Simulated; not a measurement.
Cartesian coordinates (Å):
SMILES: C1([SiH3])CC1
```xyz
12

Si     1.6449     0.2220    -0.1339
C     -0.1128    -0.1643    -0.5729
C     -1.2350     0.6050     0.0787
C     -1.0125    -0.8219     0.4439
H      2.1738     1.3562    -0.9400
H      2.5337    -0.9526    -0.3493
H      1.6924     0.5980     1.3067
H     -0.2938    -0.4562    -1.6032
H     -0.9787     1.3638     0.8092
H     -2.0955     0.8483    -0.5319
H     -1.7204    -1.5581     0.0839
H     -0.6041    -1.0393     1.4241
```
Charge 0, spin multiplicity 1.

Method: the program with frozen-core CCSD(T)/cc-pVTZ // PBE0-D3(BJ)/def2-TZVP.

```json
{
  "HF energy": "-407.21067 Ha",
  "MP2 correlation energy": "-0.64053 Ha"
}
```

Q: Estimate the CCSD correlation energy, the (T) correction, the total energy and the T1 diagnostic.

A: 
```yaml
CCSD correlation energy: -0.68816 Ha
"(T) correction": -0.02770 Ha
CCSD(T) total energy: -407.92652 Ha
T1 diagnostic: 0.009
```
